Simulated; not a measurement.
All-electron atom: Cm4+ in [Rn] 5f5 6d1 (not the ground configuration).

Calculated with a radial shooting solver on a logarithmic mesh with Libxc functionals: scalar-relativistic Kohn-Sham, LDA (Slater exchange, Perdew-Wang correlation), spin-polarised, spherical densities, finite nucleus; open shells are filled with parallel spins first (spin-orbit coupling, left out, can overturn this in heavy ions); Fermi nuclear charge, rms radius 5.8153 fm.

Energy parts (eV):
total: -848474.81
kinetic: 1014961.27
electron-nucleus: -2159395.93
Hartree: 309377.18
exchange-correlation: -13417.34

Orbitals (lengths in bohr, moments of r in powers of bohr):
[
 {"orbital": "1s up", "occ.": "1", "eigenvalue (eV)": "-128655.7", "<1/r>": "132.5"},
 {"orbital": "1s down", "occ.": "1", "eigenvalue (eV)": "-128655.8", "<1/r>": "132.5"},
 {"orbital": "2s up", "occ.": "1", "eigenvalue (eV)": "-24500.70", "<1/r>": "31.26"},
 {"orbital": "2s down", "occ.": "1", "eigenvalue (eV)": "-24500.63", "<1/r>": "31.26"},
 {"orbital": "2p up", "occ.": "3", "eigenvalue (eV)": "-20068.97", "<1/r>": "25.51"},
 {"orbital": "2p down", "occ.": "3", "eigenvalue (eV)": "-20068.91", "<1/r>": "25.51"},
 {"orbital": "3s up", "occ.": "1", "eigenvalue (eV)": "-6309.948", "<1/r>": "11.48"},
 {"orbital": "3s down", "occ.": "1", "eigenvalue (eV)": "-6309.272", "<1/r>": "11.48"},
 {"orbital": "3p up", "occ.": "3", "eigenvalue (eV)": "-5091.799", "<1/r>": "9.875"},
 {"orbital": "3p down", "occ.": "3", "eigenvalue (eV)": "-5091.097", "<1/r>": "9.876"},
 {"orbital": "3d up", "occ.": "5", "eigenvalue (eV)": "-4098.688", "<1/r>": "9.116"},
 {"orbital": "3d down", "occ.": "5", "eigenvalue (eV)": "-4098.109", "<1/r>": "9.117"},
 {"orbital": "4s up", "occ.": "1", "eigenvalue (eV)": "-1684.916", "<1/r>": "5.029"},
 {"orbital": "4s down", "occ.": "1", "eigenvalue (eV)": "-1684.402", "<1/r>": "5.028"},
 {"orbital": "4p up", "occ.": "3", "eigenvalue (eV)": "-1287.372", "<1/r>": "4.374"},
 {"orbital": "4p down", "occ.": "3", "eigenvalue (eV)": "-1286.892", "<1/r>": "4.374"},
 {"orbital": "4d up", "occ.": "5", "eigenvalue (eV)": "-910.0798", "<1/r>": "3.951"},
 {"orbital": "4d down", "occ.": "5", "eigenvalue (eV)": "-909.5500", "<1/r>": "3.951"},
 {"orbital": "4f up", "occ.": "7", "eigenvalue (eV)": "-518.8728", "<1/r>": "3.613"},
 {"orbital": "4f down", "occ.": "7", "eigenvalue (eV)": "-518.1444", "<1/r>": "3.614"},
 {"orbital": "5s up", "occ.": "1", "eigenvalue (eV)": "-421.9648", "<1/r>": "2.307"},
 {"orbital": "5s down", "occ.": "1", "eigenvalue (eV)": "-419.7255", "<1/r>": "2.312"},
 {"orbital": "5p up", "occ.": "3", "eigenvalue (eV)": "-295.7826", "<1/r>": "1.979"},
 {"orbital": "5p down", "occ.": "3", "eigenvalue (eV)": "-293.0255", "<1/r>": "1.985"},
 {"orbital": "5d up", "occ.": "5", "eigenvalue (eV)": "-168.9671", "<1/r>": "1.662"},
 {"orbital": "5d down", "occ.": "5", "eigenvalue (eV)": "-165.7892", "<1/r>": "1.667"},
 {"orbital": "5f up", "occ.": "5", "eigenvalue (eV)": "-52.2806", "<1/r>": "1.174"},
 {"orbital": "5f down", "occ.": "0", "eigenvalue (eV)": "-49.0293", "<1/r>": "1.167"},
 {"orbital": "6s up", "occ.": "1", "eigenvalue (eV)": "-100.0604", "<1/r>": "1.019"},
 {"orbital": "6s down", "occ.": "1", "eigenvalue (eV)": "-97.0412", "<1/r>": "1.012"},
 {"orbital": "6p up", "occ.": "3", "eigenvalue (eV)": "-67.4032", "<1/r>": "0.8262"},
 {"orbital": "6p down", "occ.": "3", "eigenvalue (eV)": "-64.9218", "<1/r>": "0.8168"},
 {"orbital": "6d up", "occ.": "1", "eigenvalue (eV)": "-36.9466", "<1/r>": "0.5971"},
 {"orbital": "6d down", "occ.": "0", "eigenvalue (eV)": "-35.2531", "<1/r>": "0.5845"}
]

The highest occupied level is 6d up at -36.947 eV. The configuration is held as typed, so some empty levels lie below it. The spin density at the nucleus is -30.10 e/bohr^3 (1s -0.10, 2s -4.21, 3s -15.49, 4s 11.51, 5s -61.53, 6s 39.71). The electron density at the nucleus is 9.607e+06 e/bohr^3 (large components only). The density falls to 0.001 e/bohr^3 at r = 3.47 bohr. Spin moment in Bohr magnetons: 6. Summed over all electrons, <r^2> = 48.54 bohr^2, which gives a Langevin (diamagnetic) susceptibility term of -38.4 x 10^-6 cm^3/mol.

Run time: the run behind this took 0.41 s on one thread (processor not recorded).
